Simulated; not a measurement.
Reactions of `NBC(N)[SiH3]`.

Isolated molecules relaxed with PBE0-D4/def2-TZVP; ΔE leaves out vibrations. CCSD(T)/CBS is the MP2 limit (def2-TZVPP, def2-QZVPP) plus CCSD(T) − MP2 in def2-TZVPP, frozen cores. This one scheme is used for every species. Functionals use def2-TZVPP. Elements past krypton have def2 core potentials. For Se, Sn outer-core shells are correlated without core-valence functions, which leaves a few kJ/mol of doubt a bond. Scalar relativity is left out up to krypton. Each species was taken in one conformer, which may not be the lowest.

| reaction | CCSD(T)/CBS(def2) (kcal/mol) |
| --- | --- |
| `NBC(N)[SiH3]` + `C=C[Si](N)(O)Cl` → `C=C[Si](N)(Cl)O[SiH3]` + `NBCN` | -25.4 |
| `NBC(N)[SiH3]` + `C=C[Si](N)(O)F` → `C=C[Si](N)(F)O[SiH3]` + `NBCN` | -24.3 |
| `NBC(N)[SiH3]` + `[OH][Al]([OH])[OH]` → `[OH][Al]([OH])[O][SiH3]` + `NBCN` | -25.2 |
| `NBC(N)[SiH3]` + HCl → `NBCl` + `NC[SiH3]` | -19.7 |
| `NBC(N)[SiH3]` + H₂ → `BN` + `NC[SiH3]` | ? |
| `NBC(N)[SiH3]` + `N[SiH3]` → `NC([SiH3])N[SiH3]` + `BN` | 17.5 |
| `NBC(N)[SiH3]` + CH₃NH₂ → `NBCN` + `NC[SiH3]` | 3.8 |
| `NBC(N)[SiH3]` + H₂S → `NBC(N)S` + SiH₄ | ? |
| `NBC(N)[SiH3]` + `[SH][SnH3]` → `[SiH3][S][SnH3]` + `NBCN` | -15.3 |
| `NBC(N)[SiH3]` + H₂Se → `NB[SeH]` + `NC[SiH3]` | ? |

Q: Fill in the missing values. (An estimate is asked.)

A: the program gave: `NBC(N)[SiH3]` + H₂ → `BN` + `NC[SiH3]`: -3.2 kcal/mol; `NBC(N)[SiH3]` + H₂S → `NBC(N)S` + SiH₄: +9.6 kcal/mol; `NBC(N)[SiH3]` + H₂Se → `NB[SeH]` + `NC[SiH3]`: -13.3 kcal/mol.

Largest T1 diagnostic: 0.013, for `[SiH3][S][SnH3]`.

Wall times of runs on species here (2 to 15 atoms): PBE0-D4/def2-TZVPP single point (23 runs), 0.05 to 8 s each on 2 to 4 threads, plus one NVIDIA H100 GPU for 4 of the runs; PBE0-D4/def2-TZVP vibrational analysis (17 runs), 0.15 s to 3.8 min each on 2 to 4 threads. They ran on various AMD EPYC, Arm Neoverse and Intel Xeon processors (where recorded). Some hosts and some GPUs were shared, and the program was a development build.
